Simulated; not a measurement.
The numbers below are computed, except where a source is named.
Task: The flerovium ion Fl7+ is in [Rn] 5f14 6d7. Code: a radial shooting solver on a logarithmic mesh with Libxc functionals. Model: scalar-relativistic Kohn-Sham, BLYP, spin-polarised, spherical densities, finite nucleus; Fermi nuclear charge, rms radius of each element as measured or else 0.836 A^(1/3) + 0.57 fm. Open shells are filled with parallel spins first. One electron is removed from 6d, 5f, 6s, 6p in turn, with full relaxation. Which removal costs least, and what does each cost?

Result: 6d 106.58 eV; 6p 173.19 eV; 5f 201.03 eV; 6s 261.58 eV. The 6d electron leaves first.

Cost: 5 timed runs behind this took 0.28 s of wall time each, on one thread (processor not recorded).
